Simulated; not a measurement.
Reactions of C$_{2}$H$_{6}$AlCl (`[CH3][Al]([CH3])[Cl]`).

Calculated with an electronic-structure code (gas phase, PBE0-D4/def2-TZVP geometries, no zero-point term in ΔE). CCSD(T)/CBS is the MP2 limit (def2-TZVPP, def2-QZVPP) plus CCSD(T) − MP2 in def2-TZVPP, frozen cores. This one scheme is used for every species. Functionals use def2-TZVPP. For Ge outer-core shells are correlated without core-valence functions, which leaves a few kJ/mol of doubt a bond. Scalar relativity is left out up to krypton. Each species was taken in one conformer, which may not be the lowest.

```tsv
reaction	CCSD(T)/CBS(def2) (kJ/mol)
`[CH3][Al]([CH3])[Cl]` + `[SiH3]B([SiH3])[SiH3]` → `[CH3][Al]([SiH3])[Cl]` + `CB([SiH3])[SiH3]`	-8
`[CH3][Al]([CH3])[Cl]` + `OB(S)Cl` → `COB(S)Cl` + `[CH3][AlH][Cl]`	99
`[CH3][Al]([CH3])[Cl]` + `[SiH3]CBS` → `CB(S)C[SiH3]` + `[CH3][AlH][Cl]`	2
`[CH3][Al]([CH3])[Cl]` + `C=C=CF` → `C=C=C(C)F` + `[CH3][AlH][Cl]`	25
`[CH3][Al]([CH3])[Cl]` + `[NH2][GeH2][F]` → `C[NH][GeH2][F]` + `[CH3][AlH][Cl]`	?
```

**Question.** Fill in the missing values. (Estimate.)

**Answer.** The calculation gave: `[CH3][Al]([CH3])[Cl]` + `[NH2][GeH2][F]` → `C[NH][GeH2][F]` + `[CH3][AlH][Cl]`: +88.4 kJ/mol.

Largest T1 diagnostic: 0.015, for `[SiH3]B([SiH3])[SiH3]`.

Wall times of runs on species here: PBE0-D4/def2-TZVP vibrational analysis (11 runs), 51 s to 3.5 min each. They ran on 2 to 4 threads of various AMD EPYC and Arm Neoverse processors (where recorded), plus one NVIDIA H100 GPU for one of the runs. Some shared hosts and GPUs; development build.
